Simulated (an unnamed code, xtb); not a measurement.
Final energies of [Al(OSiH3)2]+ (drawn as [SiH3][O][Al+][O][SiH3]), multiplicity 1 in kcal/mol relative to the start "bond Si8-H9 stretched by 0.5 A", each level at its own relaxed geometry (xtb for GFN2-xTB, else the unnamed code in def2-TZVP; the unnamed code runs restricted). A star marks a level that ends at another structure (bonds, symmetry or shape) than B3LYP (VWN5). An optimiser finds the nearest stationary point, so a lower structure may exist.

The structure taken as zero, at B3LYP (VWN5)/def2-TZVP:

```xyz
11

Al     0.0001     0.0002     0.0000
O     -1.3353     0.1822     0.8821
Si    -2.7500     0.3720     1.8120
H     -2.6560    -0.6192     2.8959
H     -3.8724     0.1112     0.8963
H     -2.7259     1.7588     2.3041
O      1.3361    -0.1819    -0.8810
Si     2.7500    -0.3721    -1.8122
H      2.3922    -1.2899    -2.9057
H      3.7594    -0.9361    -0.9016
H      3.1021     0.9747    -2.2899
```
Charge +1, spin multiplicity 1.

Some of these ends are very flat (a mode under 20 cm⁻¹), so their symmetry is not resolved and earns no star.

```json
[
 {"start": "bond Si8-H9 stretched by 0.5 A", "ends at B3LYP (VWN5) as": "same bonds (D3)", "GFN2-xTB": "0.0", "PBE": "0.0", "B3LYP (VWN5)": "0.0"},
 {"start": "positions of O2 and Si3 exchanged", "ends at B3LYP (VWN5) as": "lost Al–O, Si–H, Si–H; formed Al–Si, O–H, O–H (bonds: 1 Al–O, 1 Al–Si, 2 H–O, 4 H–Si, 2 O–Si) (C1)", "GFN2-xTB": "42.0*", "PBE": "41.8", "B3LYP (VWN5)": "(withheld)"}
]
```

Question: Estimate the withheld B3LYP (VWN5) energies.

Answer: 
- positions of O2 and Si3 exchanged, B3LYP (VWN5): 51.0

* positions of O2 and Si3 exchanged, GFN2-xTB: lost O–Si, Si–H, Si–H; formed Al–Si, O–H, O–H (bonds: 2 Al–O, 1 Al–Si, 2 H–O, 4 H–Si, 1 O–Si) (C1).
